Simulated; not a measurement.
Numerical settings for the seaborgium ion Sg3+, [Rn] 5f14 6d3. All-electron calculation, scalar-relativistic Kohn-Sham, PBEsol, spin-polarised, spherical densities, finite nucleus; open shells are filled with parallel spins first (spin-orbit coupling, left out, can overturn this in heavy ions); Fermi nuclear charge, rms radius 5.97 fm (estimated from 0.836 A^(1/3) + 0.57 fm). Program: a radial shooting solver on a logarithmic mesh with Libxc functionals. The defaults (mesh step 0.008 in ln r, mesh end at 40 bohr or more with all orbitals vanishing there, Anderson mixing 0.5 over 9 steps, residual threshold near 1e-9 with the energy settled to 1e-9 hartree or 1e-11 of itself, here a cap of 65 iterations) give E = -40443.472 hartree and 6d at -30.096 eV in 15 iterations. Run on one thread of a shared host, so times are rough (Arm Neoverse V1): 0.38 s of CPU time, 0.38 s wall, 15 iterations on 2259 mesh points. Changes against that run (0 stands for a change within the tolerance of the run):

| setting | iterations | converged | E (mhartree) | e(6d) (meV) | CPU (s) |
|---|---|---|---|---|---|
| mesh step in ln r 0.003 | 15 | yes | 0 | 0 | 1 |
| mesh step in ln r 0.02 | 15 | yes | +0.00414 | 0 | 0.17 |
| mesh step in ln r 0.03 | 15 | yes | +0.0405 | 0 | 0.12 |
| mesh end (bohr) 400 | 15 | yes | 0 | 0 | 0.39 |
| mesh end (bohr) 8 | 15 | yes | +0.0091 | +0.532 | 0.37 |
| residual threshold 1e-05 | 11 | yes | 0 | +0.324 | 0.32 |
| residual threshold 0.1 | 11 | yes | 0 | +0.324 | 0.31 |
| mixing 0.2 | 18 | yes | 0 | 0 | 0.45 |
| linear mixing, mixing 0.2 | 65 | no | -0.00155 | 0 | 1.3 |
| linear mixing, mixing 1 | 65 | no | +2.36e+05 | -4.76e+05 | 3.4 |
| mixing history 20 | 20 | yes | 0 | 0 | 0.46 |
| iteration cap 5 | 5 | no | +17 | -58.7 | 0.16 |

No run marked as converged misses the energy by more than 1 mhartree. A mesh that ends early acts as a hard wall.
